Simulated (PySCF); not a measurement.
# [WO(CN)4]− at several levels of theory

Computed with PySCF 2.14.0 (density fitting, no spin-orbit coupling) at the geometry relaxed with r2SCAN:

```xyz
10
[WO(CN)4]− (doublet)
W    -0.2865    0.0001    0.0724
O    -1.2688    0.0011    1.4549
C    -1.5081    0.0002   -1.6678
N    -2.2098    0.0006   -2.6064
C     1.7473   -0.0007    0.6807
N     2.8581   -0.0014    1.0538
C     0.1305    2.0016   -0.5029
N     0.3443    3.1167   -0.7933
C     0.1293   -2.0020   -0.5015
N     0.3463   -3.1161   -0.7931
```

```json
{"level": "r2SCAN", "basis": "W def2-SVP with ECP60, O def2-SVP, C def2-SVP, N def2-SVP", "state": "doublet", "HOMO (eV)": "-2.99", "gap (eV)": "1.54", "charge on W1 (e)": "1.09", "dipole about the centre of mass (D)": "2.99", "largest force component (eV/Å)": "0.03"}
{"level": "revPBE", "basis": "the same", "state": "doublet", "HOMO (eV)": "-2.40", "gap (eV)": "1.01", "charge on W1 (e)": "0.89", "dipole about the centre of mass (D)": "2.95", "largest force component (eV/Å)": "1.26"}
{"level": "BP86", "basis": "the same", "state": "doublet", "HOMO (eV)": "-2.56", "gap (eV)": "0.94", "charge on W1 (e)": "0.88", "dipole about the centre of mass (D)": "2.95", "largest force component (eV/Å)": "1.05"}
{"level": "PBE", "basis": "the same", "state": "doublet", "HOMO (eV)": "-2.45", "gap (eV)": "0.96", "charge on W1 (e)": "0.85", "dipole about the centre of mass (D)": "2.93", "largest force component (eV/Å)": "0.98"}
{"level": "r2SCAN", "basis": "W def2-TZVP with ECP60, O def2-TZVP, C def2-TZVP, N def2-TZVP", "state": "doublet", "HOMO (eV)": "-3.14", "gap (eV)": "1.54", "charge on W1 (e)": "1.23", "dipole about the centre of mass (D)": "3.33", "largest force component (eV/Å)": "0.90"}
```

HOMO and gap are taken over both spins. Charges are Mulliken's, which hang on the basis. The relaxation used the grid (50, 194), these runs (75, 302) or, all-electron (x2c bases, spin-free X2C Hamiltonian), (99, 590).

Task: What does TPSSh with W def2-SVP with ECP60, O def2-SVP, C def2-SVP, N def2-SVP give here?

Result: state doublet, HOMO (eV) -3.18, gap (eV) 2.01, charge on W1 (e) 1.09, dipole about the centre of mass (D) 2.95, largest force component (eV/Å) 0.16. Time: 21 s on 4 threads of Intel(R) Xeon(R) 6975P-C (Granite Rapids), with other jobs on the host, from an already converged density.

No frequency check is given that shows the relaxed geometry to be a minimum. Open shells may have lower solutions than the one found.
